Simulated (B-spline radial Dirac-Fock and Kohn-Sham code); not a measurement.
X-ray scattering factor of Pu⁵⁰⁺

System: Pu⁵⁰⁺ in the configuration 1s2 2s2 2p6 3s2 3p6 3d10 4s2 4p6 4d8.

These are calculated numbers from a B-spline atomic structure program; the model is Dirac-Fock densities. f₀ is the Fourier transform of the spherical electron density, S the Waller-Hartree incoherent function, and s = sin θ/λ. The electron scattering factor follows from the Mott-Bethe formula f_e = 0.023934 Å⁻¹·(Z − f₀)/s².

```
s (Å⁻¹)      f₀       S  f_e (Å)
      0  44.000   0.000        –
   0.08  43.901   0.082  187.353
    0.1  43.846   0.129  120.039
   0.12  43.778   0.185   83.472
   0.15  43.655   0.288   53.554
   0.19  43.448   0.459   33.516
   0.23  43.195   0.668   22.986
   0.29  42.731   1.047   14.591
   0.36  42.069   1.581    9.590
   0.44  41.166   2.298    6.532
   0.55  39.701   3.431    4.296
   0.69  37.543   5.043    2.838
   0.85  34.813   6.995    1.961
   1.06  31.085   9.554    1.340
   1.31  26.854  12.427    0.936
   1.63  22.303  15.755    0.646
   2.02  18.329  19.330    0.444
   2.51  15.181  23.060    0.299
   3.11  12.546  26.507    0.202
   3.86   9.751  29.651    0.135
    4.8   7.076  32.614    0.090
   5.95   5.345  35.309    0.060
   7.39   4.378  37.691    0.039
```

f₀ starts at the number of electrons, 44, and has fallen to half at s ≈ 1.66 Å⁻¹. The sum of ⟨r²⟩ over the electrons is 2.096 bohr². For an ion f_e diverges as s goes to zero, because of the net charge.
